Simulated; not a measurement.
Pu14+, configuration [Hg]. All-electron calculation, scalar-relativistic Kohn-Sham, r2SCAN, spin-polarised, spherical densities, finite nucleus; meta-GGA in the generalised Kohn-Sham scheme; Fermi nuclear charge, rms radius 5.8948 fm. Program: a radial shooting solver on a logarithmic mesh with Libxc functionals.

Radial electron density D(r) = 4 pi r^2 rho(r):

r (bohr),D(r) (e/bohr)
0.001429,38.33
0.001637,44.92
0.00189,52.79
0.002183,61.56
0.002501,70.61
0.002888,80.85
0.003309,90.91
0.003821,101.6
0.004378,111.4
0.005056,120.8
0.005793,128.1
0.00669,133.7
0.007726,136.5
0.008852,136.4
0.01022,133.5
0.01171,129.0
0.01353,123.8
0.0155,120.3
0.0179,120.3
0.0205,125.4
0.02368,136.8
0.02735,152.9
0.03133,169.0
0.03618,182.0
0.04146,186.1
0.04788,180.0
0.05485,166.9
0.06335,152.8
0.07258,147.2
0.08382,153.9
0.0968,168.9
0.1109,179.2
0.1281,174.0
0.1467,152.8
0.1695,125.4
0.1942,110.9
0.2242,114.7
0.2569,126.7
0.2967,129.5
0.3426,112.3
0.3925,84.83
0.4533,59.04
0.5194,46.01
0.5998,41.44
0.6872,38.31
0.7936,31.56
0.9093,22.85
1.05,14.15
1.213,7.766
1.389,3.938
1.605,1.630
1.838,0.5692
2.123,0.1378
2.432,0.02543
2.809,0.002753
3.218,0.0002106

D(r) has 4 maxima, at r = 0.00824, 0.0411, 0.115, 0.283 bohr, and minima at 0.0167, 0.0726, 0.202 bohr, inside which lie 1.83, 10.84, 30.10 electrons.

Cost: the run behind this took 0.27 s of wall time on one thread (processor not recorded).
